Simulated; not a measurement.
Consider the substitution at a C–Ga bond: `C[CH2][GaH][CH3]` + `NCS` → `CCNCS` + `[CH3][GaH2]`.

Program: an electronic-structure code. Geometries: PBE0-D4/def2-TZVP. ΔE: electronic, gas phase. CCSD(T)/CBS is the MP2 limit (def2-TZVPP, def2-QZVPP) plus CCSD(T) − MP2 in def2-TZVPP, frozen cores. DFT in def2-TZVPP. B3LYP here is the variant with VWN-RPA as its local correlation; programs differ in this. For Ga outer-core shells are correlated without core-valence functions, which leaves a few kJ/mol of doubt a bond. Scalar relativity is left out up to krypton. One conformer a species, not always the lowest.

`C[CH2][GaH][CH3]`:

Z-matrix (Å, degrees):
```
C
C 1 1.524
H 1 1.094 2 111.7
H 1 1.095 2 112.1 3 120.3
H 1 1.094 2 111.7 3 -119.5
Ga 2 1.979 1 115.8 3 59.7
H 2 1.097 1 110.8 3 -178.1
H 2 1.097 1 110.8 3 -62.5
C 6 1.972 2 121.8 1 -0.1
H 6 1.581 2 119.2 1 179.9
H 9 1.094 6 110.1 2 -121.1
H 9 1.094 6 110.1 2 121.7
H 9 1.091 6 112.8 2 0.3
```

`NCS`:

Cartesian coordinates in Å:
```
N -0.395 -0.863 -0.629
C 0.110 -0.094 0.484
S 1.515 0.954 0.030
H -1.130 -1.489 -0.321
H -0.782 -0.257 -1.341
H 0.509 -0.782 1.233
H -0.623 0.547 0.990
H 0.796 1.984 -0.445
```

`CCNCS`:

```xyz
14

C    -1.134   -1.436    0.023
C     0.340   -1.078    0.161
N     0.749    0.193   -0.409
C     0.157    1.349    0.207
S     0.763    2.884   -0.526
H    -1.333   -2.423    0.449
H    -1.434   -1.460   -1.029
H    -1.779   -0.721    0.540
H     0.950   -1.856   -0.307
H     0.619   -1.070    1.221
H     0.590    0.216   -1.409
H    -0.937    1.432    0.108
H     0.384    1.332    1.276
H     2.065    2.638   -0.305
```

`[CH3][GaH2]`:

```xyz
7

C    -0.825    0.372   -0.019
Ga    0.980   -0.407    0.016
H    -1.513   -0.307    0.497
H    -0.871    1.338    0.483
H    -1.191    0.478   -1.042
H     1.365   -1.554   -0.992
H     2.054    0.080    1.058
```

| level | ΔE (kcal/mol) |
| --- | --- |
| PBE-D4 | 8.5 |
| r2SCAN-D4 | 8.3 |
| B3LYP-D4 | 8.1 |
| PBE0 | 8.3 |
| HF/def2-TZVPP | 6.1 |
| CCSD(T)/def2-TZVPP | 8.6 |
| HF/def2-QZVPP | 6.0 |
| MP2/CBS(def2) | 10.7 |

Task: What does CCSD(T)/CBS give? (An estimate is asked.)

Result: The calculation gave: +9.9 kcal/mol. The listed levels differ from it by -1.4, -1.6, -1.8, -1.6, -3.8, -1.3, -3.9, 0.8 kcal/mol.

Largest T1 diagnostic among the species: 0.012.

In def2-TZVPP, CCSD(T) changes the Hartree–Fock value by +2.6 kcal/mol (the triples alone add +0.1 kcal/mol) and MP2 changes it by +3.5 kcal/mol.

CCSD(T)/CBS has its own doubt, a few kJ/mol and more with outer-core shells, so smaller differences from it don't rank the levels.

Wall-clock times of runs on species here (7 to 14 atoms): PBE-D4/def2-TZVPP single point (4 runs), 1.6 to 3.4 s each; PBE0-D4/def2-TZVPP single point (4 runs), 1.6 to 4 s each; r2SCAN-D4/def2-TZVPP single point (4 runs), 3.2 to 7 s each; MP2/def2-QZVPP single point (4 runs), 9 to 40 s each; PBE0-D4/def2-TZVP vibrational analysis (3 runs), 51 s to 2.6 min each; CCSD(T)/def2-TZVPP single point (4 runs), 17 s to 5.8 min each. They ran on 2 to 4 threads of Arm Neoverse V1 or Arm Neoverse V2 (where recorded). Some hosts were shared, and the program was a development build.
